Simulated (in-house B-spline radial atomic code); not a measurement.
# Binding energies in Rn2+

NIST's tabulated ground configuration is [Xe] 4f14 5d10 6s2 6p4; each binding energy is the energy of the ion with one electron taken from that subshell, relaxed, less that of the parent. Level of theory: Dirac-Hartree-Fock, average of configuration, Fermi nucleus of rms radius 5.6915 fm; calculated with a radial B-spline atomic code at the basis-set limit. Energies include first-order Breit, QED and recoil terms.

```
subshell  X-ray name  binding energy (eV)  -ε (eV)  relaxation (eV)
      1s           K              98419.7  99099.8             98.4
      2s          L1              18082.9  18219.1             58.7
      3s          M1                 4511   4559.8             32.7
   3d3/2          M4               3042.5   3083.3             34.9
   3d5/2          M5               2914.6   2952.4             34.0
      4s          N1               1126.4   1144.3             14.2
   4d3/2          N4                592.9    606.5             12.9
   4d5/2          N5                563.6    576.3             12.4
   4f5/2          N6                257.8    270.3             12.8
   4f7/2          N7                  251    263.1             12.6
      5s          O1                243.5    248.8              4.6
   5d3/2          O4                76.46    79.46             3.02
   5d5/2          O5                72.01    74.77             2.84
      6s          P1                46.01    46.78             0.66
      6p           -                29.12    29.58             0.44
```

Relaxation = -ε minus the binding energy without Breit, QED and recoil terms.

Emission lines follow as differences of binding energies, with λ = 12398.42 eV·Å / E:

| line | holes | energy (eV) | wavelength (Å) |
| --- | --- | --- | --- |
| M5-N7 | 3d5/2 → 4f7/2 | 2663.6 | 4.6548 |
| M4-N6 | 3d3/2 → 4f5/2 | 2784.7 | 4.4523 |

(1) What does it cost to remove both a 3d5/2 and a 5s electron?

(2) What does it cost to remove both a 1s and a 5d3/2 electron?

(3) What does it cost to remove both a 3d3/2 and a 6s electron?

Results:

(1) 3183.6 eV, which is 25.5 eV more than the two single binding energies together.

(2) 98517 eV, which is 20.58 eV more than the two single binding energies together.

(3) 3102.5 eV, which is 13.98 eV more than the two single binding energies together.

Run times: 37 timed runs behind this took 1.5 to 1.7 s of wall time each (median 1.6 s), on one thread (processor not recorded).
